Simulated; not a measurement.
Lv I, configuration [Rn] 5f14 6d10 7s1.75 7p4.25 (fractional occupations, a model configuration). All-electron calculation, scalar-relativistic Kohn-Sham, exchange-only PBE, spin-polarised, spherical densities, point nucleus; open shells are filled with parallel spins first (spin-orbit coupling, left out, can overturn this in heavy ions). Program: a radial shooting solver on a logarithmic mesh with Libxc functionals.

Local quantities along the radius. ELF = 1/(1 + alpha^2) is the electron localisation function; alpha = (tau - tau_W)/tau_unif compares the Pauli kinetic energy density with that of the uniform gas (summed over spins); s = |grad rho|/(2 (3 pi^2)^(1/3) rho^(4/3)) is the reduced gradient. tau is taken from the large components.

r (bohr)	ELF	alpha	s
0.0005966	1.000	0.01008	1.252
0.0007001	1.000	0.01161	1.158
0.0008216	1.000	0.01349	1.077
0.0009642	1.000	0.01582	1.007
0.001131	1.000	0.01876	0.9471
0.001328	0.999	0.02252	0.8972
0.001571	0.999	0.02771	0.8547
0.001843	0.999	0.03435	0.8231
0.002163	0.998	0.04341	0.7999
0.002538	0.997	0.05607	0.7849
0.002979	0.995	0.07426	0.7779
0.003496	0.990	0.1011	0.7786
0.004102	0.980	0.1418	0.7864
0.004814	0.960	0.2051	0.7997
0.005649	0.915	0.3049	0.8149
0.00663	0.824	0.4614	0.8246
0.00778	0.674	0.6955	0.8154
0.00913	0.499	1.003	0.7682
0.01071	0.371	1.302	0.6678
0.01257	0.329	1.428	0.5255
0.01475	0.374	1.293	0.3884
0.01731	0.494	1.012	0.3052
0.02048	0.641	0.7489	0.2882
0.02404	0.734	0.6022	0.3209
0.02821	0.760	0.5622	0.3796
0.0331	0.711	0.6370	0.4443
0.03884	0.575	0.8594	0.4841
0.04558	0.409	1.202	0.4481
0.05349	0.348	1.370	0.3207
0.06277	0.439	1.131	0.2074
0.07367	0.603	0.8112	0.2015
0.08645	0.691	0.6688	0.2756
0.1014	0.645	0.7417	0.3712
0.119	0.468	1.066	0.4108
0.1397	0.344	1.381	0.3031
0.1639	0.442	1.124	0.1711
0.1924	0.633	0.7619	0.1941
0.2258	0.698	0.6584	0.3176
0.2671	0.580	0.8515	0.4674
0.3134	0.347	1.372	0.4825
0.3678	0.328	1.432	0.2738
0.4316	0.547	0.9107	0.1955
0.5065	0.649	0.7355	0.2878
0.5944	0.588	0.8372	0.4032
0.6975	0.473	1.055	0.4654
0.8186	0.435	1.139	0.4513
0.9606	0.500	0.9991	0.4365
1.127	0.563	0.8819	0.4809
1.323	0.552	0.9014	0.5654
1.552	0.494	1.012	0.6561
1.822	0.443	1.122	0.7317
2.138	0.432	1.146	0.7883
2.509	0.465	1.073	0.8487
2.944	0.514	0.9727	0.9571
3.483	0.535	0.9321	1.173
4.087	0.490	1.021	1.523
4.796	0.368	1.312	2.079
5.628	0.205	1.972	2.988
6.605	0.077	3.454	4.596
7.751	0.019	7.105	7.665
9.096	0.003	17.38	13.92
10.67	0.000	51.00	27.64

On this mesh the ELF has minima near r = 0.013, 0.053, 0.14, 0.37, 0.82, 2.1 bohr, which separate the shells, and maxima near 0.028 (0.76), 0.086 (0.69), 0.23 (0.70), 0.51 (0.65), 1.1 (0.56), 3.5 (0.54).

Self-consistent cycle (total energy in hartree, residual of the potential): 1: -51902.74863, 2e+01; 2: -51905.07013, 1e+01; 3: -51900.33944, 2e+00; 4: -51899.20022, 3e-01; 5: -51899.20838, 2e-02; 6: -51899.21990, 3e-03; 7: -51899.22059, 4e-04; 8: -51899.22069, 2e-04; 9: -51899.22069, 1e-04; 10: -51899.22069, 1e-05; 11: -51899.22069, 8e-07; 12: -51899.22069, 9e-08; 13: -51899.22069, 5e-08; 14: -51899.22069, 1e-08.

The calculation behind this needed 0.5 s (wall time) on one thread (processor not recorded).
